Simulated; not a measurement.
Species: Ac2+. Configuration: [Rn] 7s0.75 6d0.25 (fractional occupations, a model configuration). All-electron calculation, Dirac Kohn-Sham, revPBE, spin-unpolarised, spherical densities, finite nucleus; open shells are shared between the two j in proportion to 2j + 1; Fermi nuclear charge, rms radius 5.6697 fm. Program: a radial shooting solver on a logarithmic mesh with Libxc functionals.

Spin-orbit splittings of the eigenvalues, e(l+1/2) - e(l-1/2), with zeta = 2 splitting/(2l+1) and mean radii in bohr:

2p: occ. 6; splitting (eV) 3249; zeta (eV) 2166; <r> j=l-1/2 0.04833; <r> j=l+1/2 0.05815
3p: occ. 6; splitting (eV) 741.9; zeta (eV) 494.6; <r> j=l-1/2 0.1455; <r> j=l+1/2 0.1632
3d: occ. 10; splitting (eV) 153.1; zeta (eV) 61.24; <r> j=l-1/2 0.1410; <r> j=l+1/2 0.1463
4p: occ. 6; splitting (eV) 190.0; zeta (eV) 126.7; <r> j=l-1/2 0.3365; <r> j=l+1/2 0.3723
4d: occ. 10; splitting (eV) 35.24; zeta (eV) 14.10; <r> j=l-1/2 0.3710; <r> j=l+1/2 0.3819
4f: occ. 14; splitting (eV) 8.876; zeta (eV) 2.536; <r> j=l-1/2 0.3761; <r> j=l+1/2 0.3816
5p: occ. 6; splitting (eV) 42.59; zeta (eV) 28.39; <r> j=l-1/2 0.7481; <r> j=l+1/2 0.8279
5d: occ. 10; splitting (eV) 6.172; zeta (eV) 2.469; <r> j=l-1/2 0.9446; <r> j=l+1/2 0.9741
6p: occ. 6; splitting (eV) 6.872; zeta (eV) 4.581; <r> j=l-1/2 1.792; <r> j=l+1/2 2.009
6d: occ. 0.25; splitting (eV) 0.5750; zeta (eV) 0.2300; <r> j=l-1/2 2.857; <r> j=l+1/2 2.956

Timing: the calculation behind this took 0.22 s of wall time on one thread (processor not recorded).
